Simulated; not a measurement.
Bh IV, configuration [Rn] 5f14 6d4.

All-electron calculation, scalar-relativistic Kohn-Sham, LDA (Slater exchange, Perdew-Wang correlation), spin-polarised, spherical densities, finite nucleus; open shells are filled with parallel spins first (spin-orbit coupling, left out, can overturn this in heavy ions); Fermi nuclear charge, rms radius 5.97 fm (estimated from 0.836 A^(1/3) + 0.57 fm). Program: a radial shooting solver on a logarithmic mesh with Libxc functionals.

Energy parts (hartree):
part                        energy
total                  -41458.2976
kinetic                 52852.3553
electron-nucleus      -108595.9891
Hartree                 14890.4190
exchange-correlation     -605.0827

Orbitals (lengths in bohr, moments of r in powers of bohr; r(90%) holds 90 % of the orbital's charge):
orbital  occ.  eigenvalue (hartree)  r(90%)      <r>       <r^4>
1s up       1             -6238.988  0.0202  0.01070   8.325e-08
1s down     1             -6238.988  0.0202  0.01070   8.325e-08
2s up       1             -1242.942  0.0707  0.04486  0.00001046
2s down     1             -1242.938  0.0707  0.04486  0.00001046
2p up       3             -964.1061  0.0725  0.04412  0.00001161
2p down     3             -964.1024  0.0725  0.04412  0.00001161
3s up       1             -329.3580   0.172   0.1166   0.0003698
3s down     1             -329.3563   0.172   0.1166   0.0003698
3p up       3             -254.4064   0.187   0.1247   0.0005124
3p down     3             -254.4046   0.187   0.1247   0.0005124
3d up       5             -204.2327   0.177   0.1146   0.0004076
3d down     5             -204.2299   0.177   0.1146   0.0004076
4s up       1             -92.11915   0.356   0.2491    0.006990
4s down     1             -92.11581   0.356   0.2491    0.006989
4p up       3             -67.80768   0.397   0.2759     0.01079
4p down     3             -67.80443   0.397   0.2759     0.01079
4d up       5             -48.70443   0.419   0.2848     0.01314
4d down     5             -48.70070   0.419   0.2848     0.01314
4f up       7             -30.27381   0.415   0.2720     0.01241
4f down     7             -30.27031   0.415   0.2720     0.01240
5s up       1             -23.40796   0.698   0.4962      0.1054
5s down     1             -23.40071   0.698   0.4962      0.1054
5p up       3             -15.40729   0.807   0.5694      0.1872
5p down     3             -15.40046   0.807   0.5694      0.1871
5d up       5              -8.61547   0.938   0.6491      0.3385
5d down     5              -8.60769   0.938   0.6488      0.3371
5f up       7              -2.40195    1.28   0.8314       1.202
5f down     7              -2.38268    1.27   0.8257       1.151
6s up       1              -4.66969    1.49    1.053       2.166
6s down     1              -4.63214    1.48    1.048       2.117
6p up       3              -2.69448    1.90    1.323       5.629
6p down     3              -2.62722    1.88    1.312       5.455
6d up       4              -1.18316    2.80    1.893       26.00
6d down     0              -1.09063    2.83    1.902       27.47
6f up       0              -0.39101    5.92    3.971       511.2
6f down     0              -0.35475    6.58    4.424       775.4
7s up       0              -1.19074    3.45    2.444       61.65
7s down     0              -1.10515    3.54    2.494       68.02
7p up       0              -0.78798    4.44    3.139       168.8
7p down     0              -0.73219    4.63    3.262       198.2
7d up       0              -0.44232    6.50    4.547       767.7
7d down     0              -0.42185    6.78    4.753       908.2

The highest occupied level is 6d up at -32.195 eV. The configuration is held as typed, so some empty levels lie below it. The electron density at the nucleus is 2.554e+07 e/bohr^3 (large components only). The density falls to 0.001 e/bohr^3 at r = 3.63 bohr. For comparison, the ionisation energy in NIST's Atomic Spectra Database is 37.3 eV (semi-empirical). In exact Kohn-Sham theory the highest level is minus the ionisation energy, but local and semilocal functionals leave it too shallow, through self-interaction and a potential that decays too fast; potentials with the right tail come closer. The spin density at the nucleus is -112.0 e/bohr^3 (1s -1.1, 2s -5.7, 3s 1.6, 4s 2.2, 5s 0.2, 6s -109.1). Spin moment in Bohr magnetons: 4. Summed over all electrons, <r^2> = 52.37 bohr^2, which gives a Langevin (diamagnetic) susceptibility term of -41.5 x 10^-6 cm^3/mol.

Cost: the calculation behind this took 0.41 s on one thread (processor not recorded).
